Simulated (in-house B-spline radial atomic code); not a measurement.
**Ionising Lr⁶⁰⁺ with different functionals**

Computed with a radial B-spline atomic code at the basis-set limit: scalar-relativistic (spin-free X2C) Hamiltonian, Fermi nucleus of rms radius 5.94651 fm, spin-polarised at highest spin, spherical fractional occupations for the functionals. The ionisation energy is the difference of two self-consistent energies, [Kr] 4d7 → [Kr] 4d6, without Breit or QED terms; ε is the level of the shell that loses the electron (its least bound occupied spin orbital). There is no spin-orbit coupling in this Hamiltonian.

Hybrids are left out here: with spherical fractional occupations of an open shell their exact exchange keeps a self-interaction that integer-occupation calculations don't have.

| method | rung | ΔSCF (eV) | -ε(4d) (eV) |
| --- | --- | --- | --- |
| LDA exchange-only | LDA | 4030.3 | 3988.1 |
| PBE | GGA | ? | ? |
| r2SCAN | meta-GGA | 4032.4 | 3991.2 |
| SCAN | meta-GGA | 4032.6 | 3991.4 |
| revTPSS | meta-GGA | ? | ? |

What does PBE give?

ΔSCF 4033.7 eV, and -ε(4d) = 3991.7 eV.

What does revTPSS give?

ΔSCF 4033.2 eV, and -ε(4d) = 3991.3 eV.

How do they compare with the NIST value?

NIST lists 3996 eV ± 10 (tabulated theory, ground level to ground level). Errors run from +34.3 to +37.7 eV. The correlated functionals all miss on the same side by more than they spread, so the cause is common to them (spin-orbit coupling, Breit-QED terms, multiplet and fine-structure energies, or a listed next ion that isn't the cheapest removal here) and closeness doesn't rank the functionals.

Timing: 5 timed runs behind this took 0.11 to 0.27 s of wall time each (median 0.21 s), on one thread (processor not recorded).
